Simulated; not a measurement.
Results of a calculation; reference values are marked as such.
Ta I, configuration [Xe] 4f14 5d3 6s2.

Level of theory: scalar-relativistic Kohn-Sham, OLYP, spin-polarised, spherical densities, point nucleus; open shells are filled with parallel spins first (spin-orbit coupling, left out, can overturn this in heavy ions) (a radial shooting solver on a logarithmic mesh with Libxc functionals).

Energy parts (eV):
| part | energy |
|---|---|
| total | -424776.36 |
| kinetic | 466780.86 |
| electron-nucleus | -1049147.95 |
| Hartree | 166326.13 |
| exchange-correlation | -8735.39 |

Orbitals (lengths in bohr, moments of r in powers of bohr):
| orbital | occ. | eigenvalue (eV) | <r^2> | <r^4> |
|---|---|---|---|---|
| 1s up | 1 | -67365.45 | 0.0004786 | 6.203e-07 |
| 1s down | 1 | -67365.45 | 0.0004786 | 6.203e-07 |
| 2s up | 1 | -11580.28 | 0.007373 | 0.00009377 |
| 2s down | 1 | -11580.17 | 0.007373 | 0.00009377 |
| 2p up | 3 | -10148.70 | 0.006083 | 0.00007323 |
| 2p down | 3 | -10148.62 | 0.006083 | 0.00007323 |
| 3s up | 1 | -2653.501 | 0.04793 | 0.003460 |
| 3s down | 1 | -2653.474 | 0.04793 | 0.003460 |
| 3p up | 3 | -2227.766 | 0.04864 | 0.003710 |
| 3p down | 3 | -2227.735 | 0.04864 | 0.003710 |
| 3d up | 5 | -1731.865 | 0.04034 | 0.002869 |
| 3d down | 5 | -1731.798 | 0.04034 | 0.002869 |
| 4s up | 1 | -540.8690 | 0.2374 | 0.08188 |
| 4s down | 1 | -540.7971 | 0.2375 | 0.08188 |
| 4p up | 3 | -401.1817 | 0.2704 | 0.1092 |
| 4p down | 3 | -401.1195 | 0.2704 | 0.1092 |
| 4d up | 5 | -222.5942 | 0.3168 | 0.1628 |
| 4d down | 5 | -222.5197 | 0.3166 | 0.1624 |
| 4f up | 7 | -25.0085 | 0.5218 | 0.6951 |
| 4f down | 7 | -24.7806 | 0.5112 | 0.6513 |
| 5s up | 1 | -73.3625 | 1.366 | 2.768 |
| 5s down | 1 | -72.3561 | 1.347 | 2.681 |
| 5p up | 3 | -39.9055 | 1.912 | 5.700 |
| 5p down | 3 | -38.4063 | 1.870 | 5.459 |
| 5d up | 3 | -4.1251 | 5.836 | 74.68 |
| 5d down | 0 | -2.1424 | 7.624 | 159.3 |
| 6s up | 1 | -5.6032 | 11.89 | 233.5 |
| 6s down | 1 | -4.3440 | 14.34 | 350.6 |
| 6p up | 0 | -1.3811 | 32.50 | 1948 |
| 6p down | 0 | -1.0316 | 41.13 | 3133 |

The highest occupied level is 5d up at -4.125 eV. Spin moment in Bohr magnetons: 3.

Timing: the calculation behind this took 0.31 s of wall time on one thread (processor not recorded).
